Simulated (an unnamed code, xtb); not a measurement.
# Relative energy of two isomers of C5H6O2S

Structure X: `O=C(O)[C@@H]1CC=CS1`, a singlet. Structure Y: `CC(=S)/C=C/C(=O)O`, a singlet. Both are isolated molecules in the gas phase, relaxed with r2SCAN-D4/def2-SVP, each in the lowest conformer that the search found.

X (Å):

```yaml
atoms:
  - { symbol: C, position_ang: [0.1190, 1.1810, -1.6817] }
  - { symbol: C, position_ang: [0.8485, 1.6373, -0.4323] }
  - { symbol: C, position_ang: [1.5785, 0.4854, 0.2741] }
  - { symbol: C, position_ang: [0.6681, -0.0370, 1.3512] }
  - { symbol: C, position_ang: [-0.3460, 0.7772, 1.6778] }
  - { symbol: O, position_ang: [-0.0370, 0.0328, -2.0194] }
  - { symbol: O, position_ang: [-0.3484, 2.2294, -2.3838] }
  - { symbol: S, position_ang: [-0.4466, 2.2726, 0.7486] }
  - { symbol: H, position_ang: [-0.8429, 1.8582, -3.1351] }
  - { symbol: H, position_ang: [1.4998, 2.4862, -0.6898] }
  - { symbol: H, position_ang: [1.8298, -0.2914, -0.4668] }
  - { symbol: H, position_ang: [2.5271, 0.8417, 0.7181] }
  - { symbol: H, position_ang: [0.8533, -0.9885, 1.8563] }
  - { symbol: H, position_ang: [-1.0896, 0.6082, 2.4607] }
```

Y (Å):

```xyz
14

C    -1.6578    1.9610   -0.5458
C    -0.7174    1.2900   -1.5054
C     0.0984    0.1800   -1.0230
C     0.0769   -0.3053    0.2400
C     0.9504   -1.4385    0.6173
O     1.7238   -2.0106   -0.1171
O     0.7810   -1.7716    1.9148
S    -0.5808    1.7664   -3.0753
H    -1.1045    2.3686    0.3175
H    -2.2015    2.7741   -1.0408
H    -2.3833    1.2337   -0.1429
H     0.7745   -0.2874   -1.7473
H    -0.5689    0.1047    1.0217
H     1.3833   -2.5168    2.0853
```

Quicker runs give these differences E(Y) − E(X): GFN2-xTB +15.4 kcal/mol; HF/STO-3G +43.3 kcal/mol (at GFN2-xTB geometries); r2SCAN-D4/def2-SVP//GFN2-xTB +6.8 kcal/mol.

Task: Estimate E(Y) − E(X) at the level CCSD(T)/def2-SVP + ΔMP2/def2-TZVPP.

Result: Calculated at CCSD(T)/def2-SVP + ΔMP2/def2-TZVPP: E(Y) − E(X) = +9.1 kcal/mol, so structure X lies lower.

The same difference at several levels:

| level | geometry | E(Y) − E(X) (kcal/mol) | departure from the last row (kcal/mol) | job, with rough time for the two |
| --- | --- | --- | --- | --- |
| GFN2-xTB | GFN2-xTB | +15.4 | +6.3 | optimisation |
| HF/STO-3G | GFN2-xTB | +43.3 | +34.1 | single point, 0.36 s |
| r2SCAN-D4/def2-SVP//GFN2-xTB | GFN2-xTB | +6.8 | −2.4 | single point, 3.4 s |
| r2SCAN-D4/def2-SVP | r2SCAN-D4/def2-SVP | +7.3 | −1.9 | optimisation, 44 s |
| HF/def2-SVP | r2SCAN-D4/def2-SVP | +5.5 | −3.6 | part of the CCSD(T) run |
| MP2/def2-SVP | r2SCAN-D4/def2-SVP | +7.8 | −1.3 | part of the CCSD(T) run |
| CCSD(T)/def2-SVP | r2SCAN-D4/def2-SVP | +6.5 | −2.6 | single point |
| CCSD(T)/def2-SVP + ΔMP2/def2-TZVPP | r2SCAN-D4/def2-SVP | +9.1 |  | single point, 88 s |

As drawn, Y has 1 C=S in place of 2 C–S. Structure X has a 5-membered ring, Y no ring.

The levels shown agree on the order. The largest departure from CCSD(T)/def2-SVP + ΔMP2/def2-TZVPP is that of HF/STO-3G, 34.1 kcal/mol. The last row adds to CCSD(T) the change of the MP2 difference between the two basis sets, here +2.6 kcal/mol.

With thermal terms from frequencies at re-optimised GFN2-xTB minima (ideal gas, soft modes damped towards free rotors, one conformer each, 298.15 K, 1 atm): on the last row, ΔE + ΔZPE = +8.0, ΔH = +8.8, ΔG = +6.9 kcal/mol.

The correlated steps freeze 12 core orbitals. Mirror images aren't counted in ΔG. Run with the unnamed code, xtb 6.7.1; the last row on 4 threads of Arm Neoverse V2 on a shared host.

Wall-clock times with 14 atoms in the input: unnamed code (10 runs), 0.18 to 34 s each. They ran on 4 threads of Arm Neoverse V2. Each time covers all that its run computed. The machines were shared, so the times are rough. The unnamed code was a development build.
